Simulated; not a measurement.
Geometry optimisation, DFT PBE, scalar-relativistic, plane waves, PAW.

Input:

```yaml
accuracy: low
crystal:
  lattice:
    - [11.518769, 0.0, 0.0]
    - [5.759385, 9.975547, 0.0]
    - [0.0, 0.0, 19.868765]
  atoms:
    - { symbol: H, position: [0.1111111, 0.1111111, 0.0503303] }
    - { symbol: H, position: [0.4444444, 0.1111111, 0.0503303] }
    - { symbol: H, position: [0.7777778, 0.1111111, 0.0503303] }
    - { symbol: H, position: [0.1111111, 0.4444444, 0.0503303] }
    - { symbol: H, position: [0.4444444, 0.4444444, 0.0503303] }
    - { symbol: H, position: [0.7777778, 0.4444444, 0.0503303] }
    - { symbol: H, position: [0.1111111, 0.7777778, 0.0503303] }
    - { symbol: H, position: [0.4444444, 0.7777778, 0.0503303] }
    - { symbol: H, position: [0.7777778, 0.7777778, 0.0503303] }
    - { symbol: Si, position: [0.1111111, 0.1111111, 0.1258256] }
    - { symbol: Si, position: [0.4444444, 0.1111111, 0.1258256] }
    - { symbol: Si, position: [0.7777778, 0.1111111, 0.1258256] }
    - { symbol: Si, position: [0.1111111, 0.4444444, 0.1258256] }
    - { symbol: Si, position: [0.4444444, 0.4444444, 0.1258256] }
    - { symbol: Si, position: [0.7777778, 0.4444444, 0.1258256] }
    - { symbol: Si, position: [0.1111111, 0.7777778, 0.1258256] }
    - { symbol: Si, position: [0.4444444, 0.7777778, 0.1258256] }
    - { symbol: Si, position: [0.7777778, 0.7777778, 0.1258256] }
    - { symbol: Si, position: [-0.1111111, 0.2222222, 0.1652721] }
    - { symbol: Si, position: [0.2222222, 0.2222222, 0.1652721] }
    - { symbol: Si, position: [0.5555556, 0.2222222, 0.1652721] }
    - { symbol: Si, position: [-0.1111111, 0.5555556, 0.1652721] }
    - { symbol: Si, position: [0.2222222, 0.5555556, 0.1652721] }
    - { symbol: Si, position: [0.5555556, 0.5555556, 0.1652721] }
    - { symbol: Si, position: [-0.1111111, 0.8888889, 0.1652721] }
    - { symbol: Si, position: [0.2222222, 0.8888889, 0.1652721] }
    - { symbol: Si, position: [0.5555556, 0.8888889, 0.1652721] }
    - { symbol: Si, position: [-0.1111111, 0.2222222, 0.2836116] }
    - { symbol: Si, position: [0.2222222, 0.2222222, 0.2836116] }
    - { symbol: Si, position: [0.5555556, 0.2222222, 0.2836116] }
    - { symbol: Si, position: [-0.1111111, 0.5555556, 0.2836116] }
    - { symbol: Si, position: [0.2222222, 0.5555556, 0.2836116] }
    - { symbol: Si, position: [0.5555556, 0.5555556, 0.2836116] }
    - { symbol: Si, position: [-0.1111111, 0.8888889, 0.2836116] }
    - { symbol: Si, position: [0.2222222, 0.8888889, 0.2836116] }
    - { symbol: Si, position: [0.5555556, 0.8888889, 0.2836116] }
    - { symbol: Si, position: [0.0, 0.0, 0.3230581] }
    - { symbol: Si, position: [0.3333333, 0.0, 0.3230581] }
    - { symbol: Si, position: [0.6666667, 0.0, 0.3230581] }
    - { symbol: Si, position: [0.0, 0.3333333, 0.3230581] }
    - { symbol: Si, position: [0.3333333, 0.3333333, 0.3230581] }
    - { symbol: Si, position: [0.6666667, 0.3333333, 0.3230581] }
    - { symbol: Si, position: [0.0, 0.6666667, 0.3230581] }
    - { symbol: Si, position: [0.3333333, 0.6666667, 0.3230581] }
    - { symbol: Si, position: [0.6666667, 0.6666667, 0.3230581] }
    - { symbol: H, position: [0.3333333, 0.0, 0.3960369] }
    - { symbol: H, position: [0.6666667, 0.0, 0.3960369] }
    - { symbol: H, position: [0.0, 0.3333333, 0.3960369] }
    - { symbol: H, position: [0.3333333, 0.3333333, 0.3960369] }
    - { symbol: H, position: [0.6666667, 0.3333333, 0.3960369] }
    - { symbol: H, position: [0.0, 0.6666667, 0.3960369] }
    - { symbol: H, position: [0.3333333, 0.6666667, 0.3960369] }
    - { symbol: H, position: [0.6666667, 0.6666667, 0.3960369] }
    - { symbol: Zr, position: [0.2250574, 0.2055376, 0.5072668], spin: 1.0 }
    - { symbol: Cl, position: [0.0488566, 0.1791828, 0.4682161] }
    - { symbol: Cl, position: [0.4274269, 0.0294763, 0.4682161] }
    - { symbol: Cl, position: [0.1987019, 0.4079258, 0.4682161] }
    - { symbol: Cl, position: [0.2250574, 0.2055376, 0.6245363] }
magnetization:
  spin_polarized: true
basis:
  ecutwfc: 420.0
kpoints:
  mp_grid: { grid: [1, 1, 1] }
hamiltonian:
  xc: pbe
  pseudopotentials: { kind: paw, paw: { folder: soft_1 } }
scf:
  occupations: { method: fermi_dirac, width: 0.02 }
  lower_state_search: "off"
relax:
  f_tol: 0.08
  max_steps: 25
  adjacent_minimum: "off"
  constraints:
    - { sites: [0, 1, 2, 3, 4, 5, 6, 7, 8, 9, 10, 11, 12, 13, 14, 15, 16, 17] }
```

Run as:

```bash
$ dft run input.yaml --threads 4 --pin off --max-ram 10240MiB --backend cpu --events-out ev --progress --plain --runs-dir out
```

**Question.** Where does it end, and by what steps?

**Answer.** The run converged. The force dipped under the threshold on the way, but the program's further checks kept it going. Limits of this set-up: coarse k mesh, slab without dipole correction, no dispersion correction for a molecule that may bind weakly, a typed lattice constant that wasn't relaxed here, low accuracy level. After 11 steps the energy has fallen by 2.165 eV; Cl56 moved furthest, 1.69 Å.

```tsv
step	energy less start (eV)	largest force component (eV/Å)	accepted
0	0.0000	1.668	yes
1	-1.1930	0.763	yes
2	-1.5979	0.352	yes
3	-1.8197	0.192	yes
4	-1.9555	0.226	yes
5	-2.0480	0.082	yes
6	-2.1077	0.072	yes
7	-2.1385	0.070	yes
8	-2.1536	0.093	yes
9	-2.1606	0.113	yes
10	-2.1652	0.035	yes
11	-2.1652	0.035	yes
```

```xyz
58
Lattice="11.5188 0.0000 0.0000 5.7594 9.9755 0.0000 0.0000 0.0000 19.8688" Properties=species:S:1:pos:R:3
H 1.920 1.108 1.000
H 5.759 1.108 1.000
H 9.599 1.108 1.000
H 3.840 4.434 1.000
H 7.679 4.434 1.000
H 11.519 4.434 1.000
H 5.759 7.759 1.000
H 9.599 7.759 1.000
H 13.439 7.759 1.000
Si 1.920 1.108 2.500
Si 5.759 1.108 2.500
Si 9.599 1.108 2.500
Si 3.840 4.434 2.500
Si 7.679 4.434 2.500
Si 11.519 4.434 2.500
Si 5.759 7.759 2.500
Si 9.599 7.759 2.500
Si 13.439 7.759 2.500
Si -0.001 2.218 3.251
Si 3.839 2.217 3.255
Si 7.680 2.216 3.257
Si 1.919 5.544 3.256
Si 5.759 5.543 3.254
Si 9.600 5.542 3.254
Si 3.839 8.867 3.253
Si 7.679 8.866 3.254
Si 11.520 8.865 3.254
Si 0.001 2.226 5.604
Si 3.840 2.217 5.605
Si 7.679 2.217 5.609
Si 1.920 5.542 5.609
Si 5.760 5.539 5.605
Si 9.599 5.541 5.605
Si 3.832 8.862 5.607
Si 7.687 8.862 5.608
Si 11.517 8.868 5.604
Si 0.000 0.001 6.249
Si 3.842 0.003 6.367
Si 7.675 0.002 6.369
Si 1.924 3.327 6.368
Si 5.759 3.324 6.365
Si 9.597 3.326 6.369
Si 3.842 6.646 6.370
Si 7.678 6.645 6.369
Si 11.517 6.651 6.365
H 3.839 0.002 7.871
H 7.674 -0.007 7.873
H 1.922 3.326 7.871
H 5.758 3.323 7.869
H 9.606 3.327 7.872
H 3.846 6.649 7.873
H 7.677 6.641 7.872
H 11.514 6.657 7.869
Zr 3.717 2.034 11.551
Cl 1.757 1.130 10.670
Cl 5.542 0.755 10.864
Cl 3.976 4.223 10.792
Cl 3.583 2.029 13.876
```

Whether the end is a true minimum wasn't checked by a vibrational analysis.

The run took 3.2 min on 4 threads of Arm Neoverse V1, on a shared host, peak memory 2.6 GiB.
